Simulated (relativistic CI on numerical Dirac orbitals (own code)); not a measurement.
**Line list: Electric-dipole lines, Bk⁶⁸⁺**

Calculated at this level of theory: Dirac-Coulomb-Breit CI, separate exchange-only KLI orbitals for each configuration, QED by a radiative potential, unscaled Slater integrals (own radial code, finite nucleus).

Configuration list (outside the closed core [Ar]): 3d10.4s, 3d10.4p, 3d10.4d, 3d10.4f, 3d10.5s, 3d10.5p, 3d10.5d, 3d10.5f, 3d10.5g, 3d9.4s2, 3d10.6s, 3d10.6p, 3d10.6d, 3d9.4s.4p, 3d10.6f, 3d10.7s, 3d9.4s.4d, 3d10.8s, 3d9.4s.4f, 3d9.4s.5s, 3d9.4s.5p, 3d9.4s.5d, 3d9.4s.5f. Double excitations out of closed p, d and f shells are left out; levels of such configurations are missing from the list, as are those of other unlisted configurations, and high levels can miss mixing partners.

```tsv
λ vac (nm)	Lower	Upper	A (s⁻¹)	E lower (eV)	E upper (eV)
0.28056	3d10.4s 2S_1/2 [1]	3d9.4s.4f 2P°_3/2 [122]	1.14e+15	0.00	4419.17
0.28079	3d10.4s 2S_1/2 [1]	3d9.4s.4f 2P°_1/2 [119]	1.32e+15	0.00	4415.50
0.28127	3d10.4s 2S_1/2 [1]	3d9.4s.4f 2P°_3/2 [115]	1.81e+14	0.00	4407.96
0.29481	3d10.4s 2S_1/2 [1]	3d9.4s.4f 2P°_1/2 [107]	9.12e+14	0.00	4205.61
0.29485	3d10.4s 2S_1/2 [1]	3d9.4s.4f 2P°_3/2 [106]	9.28e+14	0.00	4204.98
0.47596	3d10.4d 2D_5/2 [5]	3d10.6f 2F°_7/2 [33]	3.60e+13	909.47	3514.39
0.62723	3d10.4p 2P°_3/2 [3]	3d10.5d 2D_5/2 [12]	2.97e+13	592.96	2569.67
0.66880	3d10.4d 2D_3/2 [4]	3d10.5f 2F°_5/2 [13]	5.53e+13	823.07	2676.91
0.69571	3d10.4d 2D_5/2 [5]	3d10.5f 2F°_7/2 [14]	6.01e+13	909.47	2691.61
0.77375	3d10.4f 2F°_5/2 [6]	3d10.5g 2G_7/2 [15]	1.04e+14	1148.35	2750.73
0.78345	3d10.4f 2F°_7/2 [7]	3d10.5g 2G_9/2 [16]	1.06e+14	1174.79	2757.34
1.2670	3d10.5d 2D_3/2 [11]	3d10.6f 2F°_5/2 [32]	1.30e+13	2527.13	3505.67
1.3124	3d10.5d 2D_5/2 [12]	3d10.6f 2F°_7/2 [33]	1.46e+13	2569.67	3514.39
1.8655	3d9.4s.4p 2F°_5/2 [27]	3d9.4s.4d 2G_7/2 [72]	6.84e+12	3395.54	4060.15
1.8676	3d9.4s.4p 2F°_7/2 [19]	3d9.4s.4d 2G_9/2 [47]	6.84e+12	3153.62	3817.49
1.8748	3d10.4p 2P°_1/2 [2]	3d10.4d 2D_3/2 [4]	6.90e+12	161.74	823.07
2.0466	3d9.4s2 2D_5/2 [17]	3d9.4s.4p 2D°_5/2 [41]	7.79e+12	3001.84	3607.64
2.0580	3d9.4s2 2D_5/2 [17]	3d9.4s.4p 2P°_3/2 [40]	7.76e+12	3001.84	3604.30
2.0599	3d9.4s2 2D_3/2 [23]	3d9.4s.4p 2F°_5/2 [56]	7.69e+12	3243.47	3845.38
2.0626	3d9.4s2 2D_5/2 [17]	3d9.4s.4p 2F°_7/2 [39]	7.71e+12	3001.84	3602.95
2.0909	3d10.4s 2S_1/2 [1]	3d10.4p 2P°_3/2 [3]	5.20e+12	0.00	592.96
3.8115	3d10.4d 2D_3/2 [4]	3d10.4f 2F°_5/2 [6]	7.50e+11	823.07	1148.35
3.9117	3d10.5p 2P°_1/2 [9]	3d10.5d 2D_3/2 [11]	2.15e+12	2210.17	2527.13
3.9172	3d10.4p 2P°_3/2 [3]	3d10.4d 2D_5/2 [5]	1.00e+12	592.96	909.47
4.3482	3d10.5s 2S_1/2 [8]	3d10.5p 2P°_3/2 [10]	1.59e+12	2130.69	2415.83
4.6730	3d10.4d 2D_5/2 [5]	3d10.4f 2F°_7/2 [7]	4.39e+11	909.47	1174.79
7.0380	3d10.6p 2P°_1/2 [24]	3d10.6d 2D_3/2 [30]	8.28e+11	3246.95	3423.11
8.0595	3d10.5p 2P°_3/2 [10]	3d10.5d 2D_5/2 [12]	3.26e+11	2415.83	2569.67
8.2775	3d10.5d 2D_3/2 [11]	3d10.5f 2F°_5/2 [13]	2.59e+11	2527.13	2676.91
10.167	3d10.5d 2D_5/2 [12]	3d10.5f 2F°_7/2 [14]	1.51e+11	2569.67	2691.61
```

Terms are leading LS components. Brackets give the number of a level in order of energy, since labels repeat. The list gives strong lines, with weight on those to low levels, without lines whose two gauges differ by over a factor of 2.5, among the lowest 131 of 227 levels, so that lines to higher ones, which can be the strongest, are missing. Levels whose partners in the same complex of configurations lie outside the list can be far off, and so can their lines. Rates are taken at the computed energies, electric ones in the length gauge.

At this charge energies of transitions that change n are usually good to better than 1 %, and those within a shell (Δn = 0) to a few per cent.

Task: From the table, what is the radiative lifetime of 3d10.6f 2F°_7/2?

Result: The listed rates from this level add up to about 5.06e+13 s⁻¹, 99 % of its decay; with all channels τ = 1.95e-14 s.

LS names give the leading component of a level, which can be under half, so a name can repeat, a term be missing and a line seem to break the LS rules.

Timing: the calculation behind this took 1.9 s of wall time on one thread of AMD EPYC 7R43 (Zen 3). The host was shared, so the time is rough.
